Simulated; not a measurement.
`BC(O)CC` + `SBS` → `BSBS` + `CCCO`  (ligand exchange at a B–C bond)

Isolated molecules relaxed with PBE0-D4/def2-TZVP; ΔE leaves out vibrations. CCSD(T)/CBS is the MP2 limit (def2-TZVPP, def2-QZVPP) plus CCSD(T) − MP2 in def2-TZVPP, frozen cores. Functionals use def2-TZVPP. B3LYP here is the variant with VWN-RPA as its local correlation; programs differ in this. One conformer a species, not always the lowest. Close contacts that the SMILES don't draw, and that count in the energies: O···B 1.67 Å in `BC(O)CC`.

`BC(O)CC`:

Z-matrix (Å, degrees):
```
B
O 1 1.668
C 1 1.552 2 56.1
H 1 1.199 2 110.3 3 112.2
H 1 1.196 2 109.4 3 -112.9
H 2 0.963 1 108.6 3 -101.4
C 3 1.495 1 125.0 2 -98.1
H 3 1.090 1 119.8 2 98.4
C 7 1.520 3 114.3 1 145.1
H 7 1.096 3 106.4 1 -92.9
H 7 1.094 3 108.7 1 20.9
H 9 1.094 7 111.2 3 59.5
H 9 1.093 7 110.8 3 -60.6
H 9 1.092 7 111.4 3 179.6
```

`SBS`:

Cartesian coordinates in Å:
```
S 1.324 0.790 0.967
B 0.096 -0.319 0.304
S -0.931 0.111 -1.093
H 1.144 1.827 0.128
H -0.005 -1.374 0.845
H -1.628 -1.035 -1.151
```

`BSBS`:

```xyz
8

B     1.807    0.079    0.694
S     0.750    0.974   -0.430
B    -0.798    0.029   -0.355
S    -2.157    0.595   -1.355
H     1.409   -0.887    1.264
H     2.913    0.501    0.834
H    -0.893   -0.932    0.339
H    -3.030   -0.359   -0.992
```

`CCCO`:

```xyz
12

C    -1.363   -0.105    0.675
C     0.144    0.037    0.543
C     0.586    0.157   -0.902
O     1.978    0.346   -1.046
H    -1.726   -0.991    0.146
H    -1.665   -0.197    1.720
H    -1.879    0.763    0.256
H     0.639   -0.830    0.998
H     0.495    0.919    1.089
H     0.248   -0.724   -1.468
H     0.119    1.031   -1.364
H     2.426   -0.404   -0.647
```

CCSD(T)/CBS gives -17.0 kcal/mol.

(1) Another level gave -15.0 kcal/mol. Which?
A. MP2/def2-TZVPP
B. HF/def2-TZVPP
C. B3LYP/def2-TZVPP
D. ωB97M-V/def2-TZVPP

Largest T1 diagnostic among the species: 0.015.

Answers

(1) D. ωB97M-V -15.0, HF/def2-TZVPP -23.6, MP2/def2-TZVPP -16.3, B3LYP -17.5 kcal/mol.

From PBE to PBE0 (25 % exact exchange), in def2-TZVPP and without D4, ΔE moves by −1.4 kcal/mol. In def2-TZVPP, CCSD(T) changes the Hartree–Fock value by +7.3 kcal/mol (the triples alone add +0.8 kcal/mol) and MP2 changes it by +7.3 kcal/mol.

CCSD(T)/CBS has its own doubt, a few kJ/mol and more with outer-core shells, so smaller differences from it don't rank the levels.

Wall times of runs on species here (6 to 14 atoms): PBE0-D4/def2-TZVPP single point (4 runs), 2.2 to 3.3 s each on 2 to 4 threads; B97M-V/def2-TZVPP single point (3 runs), 5.5 to 8 s each on 2 threads; wB97M-V/def2-TZVPP single point (4 runs), 8.5 to 14 s each on 2 to 4 threads; MP2/def2-QZVPP single point (4 runs), 11 to 50 s each on 2 to 4 threads; CCSD(T)/def2-TZVPP single point (4 runs), 14 s to 4.6 min each on 2 to 4 threads; PBE0-D4/def2-TZVP vibrational analysis (3 runs), 46 s to 2.4 min each on 2 threads. They ran on Arm Neoverse V1 or Intel Xeon Platinum 8124M (where recorded). Some hosts were shared with other jobs. The program was a development build.
